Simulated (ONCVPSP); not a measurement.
# Before and after: ONCV potential for protactinium (Pa)

- Element: Pa
- Generator: ONCVPSP 4.0.1
- Type: optimised norm-conserving Vanderbilt (ONCV)
- Functional: PBE
- Relativity: scalar-relativistic
- Frozen core: [Rn]
- Valence charge: 5
- Reference configuration: 5f2 6d1 7s1 7p1
- Partial waves: 7s: rc 3.50 bohr, ncon 4, nbas 7, qcut 1.5 1/bohr, 2 projectors, debl 1.8 Ha; 7p: rc 4.00 bohr, ncon 4, nbas 8, qcut 2.2 1/bohr, 2 projectors, debl 1.1 Ha; 6d: rc 3.45 bohr, ncon 4, nbas 9, qcut 4.3 1/bohr, 1 projector; 5f: rc 1.60 bohr, ncon 3, nbas 8, qcut 10.6 1/bohr, 2 projectors, debl 3.3 Ha
- Local potential: polynomial inside 1.55 bohr (lpopt 5, dvloc0 1 Ha)
- Core correction: none

Change: local potential polynomial inside 1.15 bohr (lpopt 5, dvloc0 0 Ha).

Cutoffs: the cutoffs (Ha) at which the residual kinetic energy of the hardest occupied pseudo-wave falls to 1 and 0.1 mHa per electron; they do not see the model core or the augmentation charge, which bear on the density cutoff. Errors are all-electron minus pseudo energies relative to the spin-unpolarised reference configuration.

Problem. What does the change do?

Solution. The potential gets neither clearly harder nor softer (41 Ha and 46 Ha → 41 Ha and 46 Ha); the bound ghosts move from p, s to d, p, s; the lowest positive-energy flag moves from p at 38.1 eV to none; the number of tests with a reliable result goes from 4 to 2; the range in which the p phases agree narrows (upper end 1.2 → 0.1); the range in which the d phases agree widens (upper end 0.5 → 3.0). In the separable form a ghost depends on how the local part lies against the semilocal potential of the channel, so the choice of the local part can create or remove one.

```tsv
quantity	base	changed
cutoff, loose	41 Ha	41 Ha
cutoff, tight	46 Ha	46 Ha
bound ghosts	s, p	s, p, d
GHOST(+) flags under 300 eV	p at 38.1 eV, s at 39.7 eV	none
tests with a reliable result	4 of 4	2 of 4
error for 5f2 6d1 7s2 7p0, meV [ΔE -3.09 eV]	+7.2	+6.8
error for 5f2 6d1 7s1 7p0, meV [ΔE 3.50 eV]	+1.9	+1.8
s: phases at 3.56 bohr within 0.05 rad from the reference energy up to (Ha; the scan ends near 5)	n/a	n/a
p: phases at 4.06 bohr within 0.05 rad from the reference energy up to (Ha; the scan ends near 5)	1.2	0.1
d: phases at 3.50 bohr within 0.05 rad from the reference energy up to (Ha; the scan ends near 5)	0.5	3.0
f: phases at 1.63 bohr within 0.05 rad from the reference energy up to (Ha; the scan ends near 5)	to the end of the scan	to the end of the scan
```

 A true bound ghost makes a file unfit for plane-wave use even where its test errors are small: the radial tests pick states by their node count and pass the ghost by.

Time and hardware: of two timed runs behind this, the shorter took 8.8 s of wall time and the longer 9.3 s, on one thread (processor not recorded).
